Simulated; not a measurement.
Species: Tb2+. Configuration: [Kr] 4d10 4f9 5p6 6p2 (not the ground configuration).

Calculated with a radial shooting solver on a logarithmic mesh with Libxc functionals: scalar-relativistic Kohn-Sham, r2SCAN, spin-polarised, spherical densities, finite nucleus; open shells are filled with parallel spins first (spin-orbit coupling, left out, can overturn this in heavy ions); meta-GGA in the generalised Kohn-Sham scheme; Fermi nuclear charge, rms radius 5.06 fm.

Energy parts (hartree):
total: -11704.6356
kinetic: 12596.1855
electron-nucleus: -28539.6469
Hartree: 4494.3250
exchange-correlation: -255.4992

Orbitals (lengths in bohr, moments of r in powers of bohr):
\begin{tabular}{lrrr}
orbital & occ. & eigenvalue (hartree) & <r^2> \\ \hline
1s up & 1 & -1909.468 & 0.0006318 \\
1s down & 1 & -1909.466 & 0.0006318 \\
2s down & 1 & -318.2236 & 0.009885 \\
2s up & 1 & -318.2235 & 0.009885 \\
2p up & 3 & -282.7728 & 0.007989 \\
2p down & 3 & -282.7718 & 0.007989 \\
3s up & 1 & -71.72200 & 0.06532 \\
3s down & 1 & -71.63129 & 0.06522 \\
3p up & 3 & -60.73174 & 0.06562 \\
3p down & 3 & -60.64072 & 0.06550 \\
3d up & 5 & -46.40116 & 0.05514 \\
3d down & 5 & -46.33055 & 0.05499 \\
4s up & 1 & -15.29055 & 0.3316 \\
4s down & 1 & -15.08024 & 0.3316 \\
4p up & 3 & -11.65878 & 0.3748 \\
4p down & 3 & -11.44817 & 0.3748 \\
4d up & 5 & -6.65178 & 0.4518 \\
4d down & 5 & -6.43943 & 0.4531 \\
5s up & 0 & -2.83855 & 1.851 \\
5s down & 0 & -2.72802 & 1.930 \\
5p up & 3 & -1.92445 & 2.446 \\
5p down & 3 & -1.84762 & 2.538 \\
4f up & 7 & -1.22825 & 0.8726 \\
4f down & 2 & -1.03269 & 0.9531 \\
5d up & 0 & -0.81724 & 5.077 \\
5d down & 0 & -0.75792 & 4.901 \\
6p up & 2 & -0.54551 & 14.98 \\
5f up & 0 & -0.21335 & 26.34 \\
\end{tabular}

The highest occupied level is 6p up at -14.844 eV. The configuration is held as typed, so some empty levels lie below it. The density falls to 0.001 e/bohr^3 at r = 4.97 bohr. Spin moment in Bohr magnetons: 7. The spin density at the nucleus is -12.97 e/bohr^3 (1s -0.40, 2s -0.36, 3s -15.42, 4s 3.20). Summed over all electrons, <r^2> = 61.52 bohr^2, which gives a Langevin (diamagnetic) susceptibility term of -48.7 x 10^-6 cm^3/mol.

Cost: the run behind this took 0.33 s on one thread (processor not recorded).
